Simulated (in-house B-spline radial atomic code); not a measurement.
The outermost shell (largest non-relativistic mean radius) with and without relativity; Dirac values are averaged over j. Computed with a B-spline radial code for spherical atoms: non-relativistic Hartree-Fock and Dirac-Hartree-Fock, averages of the configuration (point nuclei without relativity, finite nuclei with it).

```csv
ion,configuration,outermost shell,radius non-relativistic (bohr),radius Dirac (bohr),radius change (%),level non-relativistic (eV),level Dirac (eV),spin-orbit splitting (eV)
Si,[Ne] 3s2 3p2,3p,2.7877,2.7885,0.030232,-7.585,-7.5736,0.031218
S,[Ne] 3s2 3p4,3p,2.0693,2.069,-0.011813,-11.601,-11.586,0.092271
Sc,[Ar] 3d1 4s2,4s,3.9597,3.938,-0.54799,-5.717,-5.7531,-
Tc,[Kr] 4d5 5s2,5s,3.6498,3.5308,-3.2606,-6.394,-6.6786,-
Rh,[Kr] 4d8 5s1,5s,3.7952,3.6068,-4.9635,-5.803,-6.2079,-
Pd,[Kr] 4d10,4d,1.5331,1.5504,1.1312,-9.143,-8.928,0.5648
Re,[Xe] 4f14 5d5 6s2,6s,3.6942,3.277,-11.292,-6.386,-7.5724,-
Cf,[Rn] 5f10 7s2,7s,5.0067,4.2373,-15.367,-4.508,-5.4089,-
```

Time and hardware: 16 timed runs behind this took 0.04 to 2.6 s of wall time each (median 0.56 s), on one thread (processor not recorded).
